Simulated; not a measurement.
Ionisation of neutral plutonium, [Rn] 5f6 7s2, to [Rn] 5f6 7s1 as the strength of local exchange is varied. All-electron calculation, Dirac Kohn-Sham, Slater X-alpha exchange (alpha = 2/3 is LDA exchange), no correlation, spin-unpolarised, spherical densities, point nucleus; open shells fill j = l - 1/2 first. Program: a radial shooting solver on a logarithmic mesh with Libxc functionals.

| alpha | E(Pu) (hartree) | exchange (hartree) | IE (eV) | -e of the level emptied (eV) | <r> of it (bohr) |
|---|---|---|---|---|---|
| 0.617 | -29632.0903 | -437.6867 | 5.460 | 3.006 (7s1/2) | 4.252 |
| 0.667 | -29667.5817 | -473.7545 | 5.681 | 3.197 (7s1/2) | 4.202 |
| 0.718 | -29703.8291 | -510.6340 | 5.917 | 3.406 (7s1/2) | 4.150 |
| 0.85 | -29797.8615 | -606.5101 | 6.567 | 3.999 (7s1/2) | 4.013 |
| 0.979 | -29890.0560 | -700.7966 | 7.248 | 4.632 (7s1/2) | 3.884 |
| 0.981 | -29891.4877 | -702.2630 | 7.259 | 4.643 (7s1/2) | 3.882 |
| 0.992 | -29899.3633 | -710.3307 | 7.319 | 4.699 (7s1/2) | 3.871 |

NIST Atomic Spectra Database: 6.026 eV (measured). The Delta-SCF value meets it near alpha = 0.74. Spin polarisation and multiplet splitting are left out, so open shells lie too high by an amount that depends on their filling.

Beside tabulated values, note that spin-unpolarised runs miss the spin-polarisation part of the exchange energy of open shells.

Time and hardware: 14 timed runs behind this took 0.22 to 0.44 s of wall time each (median 0.24 s), on one thread (processor not recorded).
